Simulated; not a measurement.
Values are calculated unless marked as measured or tabulated.
Pu IV, 91 electrons, occupied as [Rn] 5f5 (the NIST ground configuration).

Level of theory: scalar-relativistic Kohn-Sham, PBE, spin-polarised, spherical densities, finite nucleus; open shells are filled with parallel spins first (spin-orbit coupling, left out, can overturn this in heavy ions); Fermi nuclear charge, rms radius 5.8948 fm (a radial shooting solver on a logarithmic mesh with Libxc functionals).

Energy parts (hartree):
total: -29547.8310
kinetic: 35016.3657
electron-nucleus: -74954.8927
Hartree: 10880.5896
exchange-correlation: -489.8936

Orbitals (lengths in bohr, moments of r in powers of bohr; <r^-3> diverges for s and p1/2; r(90%) holds 90 % of the orbital's charge):
| orbital | occ. | eigenvalue (hartree) | r(90%) | <r^4> | <r^-3> |
|---|---|---|---|---|---|
| 1s down | 1 | -4490.832 | 0.0245 | 1.747e-07 | - |
| 1s up | 1 | -4490.832 | 0.0245 | 1.747e-07 | - |
| 2s up | 1 | -847.5035 | 0.0868 | 0.00002367 | - |
| 2s down | 1 | -847.5031 | 0.0868 | 0.00002367 | - |
| 2p up | 3 | -699.4439 | 0.0851 | 0.00002199 | 52070 |
| 2p down | 3 | -699.4435 | 0.0851 | 0.00002199 | 52070 |
| 3s up | 1 | -216.2101 | 0.210 | 0.0008334 | - |
| 3s down | 1 | -216.1909 | 0.210 | 0.0008333 | - |
| 3p up | 3 | -175.3002 | 0.221 | 0.001009 | 12740 |
| 3p down | 3 | -175.2801 | 0.221 | 0.001009 | 12740 |
| 3d up | 5 | -140.8401 | 0.208 | 0.0007813 | 1388 |
| 3d down | 5 | -140.8244 | 0.208 | 0.0007811 | 1388 |
| 4s up | 1 | -56.49432 | 0.442 | 0.01665 | - |
| 4s down | 1 | -56.48191 | 0.442 | 0.01665 | - |
| 4p up | 3 | -43.13241 | 0.482 | 0.02334 | 3387 |
| 4p down | 3 | -43.12219 | 0.482 | 0.02333 | 3386 |
| 4d up | 5 | -30.04726 | 0.512 | 0.02914 | 338.0 |
| 4d down | 5 | -30.03600 | 0.511 | 0.02911 | 337.9 |
| 4f up | 7 | -16.33012 | 0.526 | 0.03244 | 76.24 |
| 4f down | 7 | -16.31181 | 0.526 | 0.03234 | 76.23 |
| 5s up | 1 | -13.41369 | 0.902 | 0.2931 | - |
| 5s down | 1 | -13.35103 | 0.900 | 0.2904 | - |
| 5p up | 3 | -9.24483 | 1.03 | 0.4856 | 818.2 |
| 5p down | 3 | -9.16144 | 1.02 | 0.4804 | 825.4 |
| 5d up | 5 | -4.94730 | 1.22 | 0.9781 | 67.08 |
| 5d down | 5 | -4.84347 | 1.22 | 0.9701 | 67.85 |
| 6s up | 1 | -2.80697 | 1.98 | 6.708 | - |
| 6s down | 1 | -2.70170 | 2.00 | 6.964 | - |
| 6p up | 3 | -1.78604 | 2.44 | 15.35 | 138.1 |
| 6p down | 3 | -1.70576 | 2.48 | 16.38 | 131.6 |
| 5f up | 5 | -1.08424 | 2.03 | 7.741 | 7.210 |
| 5f down | 0 | -0.97750 | 2.11 | 9.074 | 7.044 |

The highest occupied level is 5f up at -29.504 eV. The electron density at the nucleus is 8.026e+06 e/bohr^3 (large components only). Spin moment in Bohr magnetons: 5. The density falls to 0.001 e/bohr^3 at r = 3.51 bohr. The spin density at the nucleus is -15.21 e/bohr^3 (1s 0.05, 2s -1.63, 3s -13.32, 4s 12.96, 5s -55.40, 6s 42.14).

The calculation behind this took 0.44 s of wall time on one thread (processor not recorded).
